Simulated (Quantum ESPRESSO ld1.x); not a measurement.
The numbers below are computed, except where a source is named.
Neutral krypton, configuration [Ar] 3d10 4s1 4p6 4d1 (not the ground configuration). Level of theory: non-relativistic Kohn-Sham, LDA (Slater exchange, Perdew-Wang correlation), spin-polarised, spherical densities, point nucleus; open shells are filled with parallel spins first (ld1.x of Quantum ESPRESSO 7.5).

Radial electron density D(r) = 4 pi r^2 rho(r):

r (bohr),D(r) (e/bohr),spin D(r)
0.008168,14.97,0.0133
0.01125,22.78,0.0197
0.01549,31.95,0.0262
0.02133,40.19,0.0294
0.02938,44.06,0.0244
0.04046,41.69,0.0106
0.05571,37.11,0.00127
0.07673,39.15,0.0229
0.1057,49.04,0.0729
0.1455,52.16,0.0759
0.2004,39.50,0.00588
0.2782,30.06,0.0524
0.3831,35.68,0.210
0.5275,33.20,0.0967
0.7265,17.25,0.0331
1,7.033,0.555
1.378,5.382,0.913
1.897,3.902,0.568
2.613,1.569,0.198
3.598,0.3808,0.114
4.955,0.1322,0.111
6.879,0.09840,0.0979
9.473,0.06422,0.0642
13.05,0.02409,0.0241
17.97,0.003860,0.00386
24.74,0.0002050,0.000205

D(r) has 3 maxima, at r = 0.0303, 0.132, 0.432 bohr, and minima at 0.0613, 0.278 bohr, inside which lie 2.06, 11.11 electrons.

Run time: the run behind this took 1.4 s (wall time) on one thread (processor not recorded).
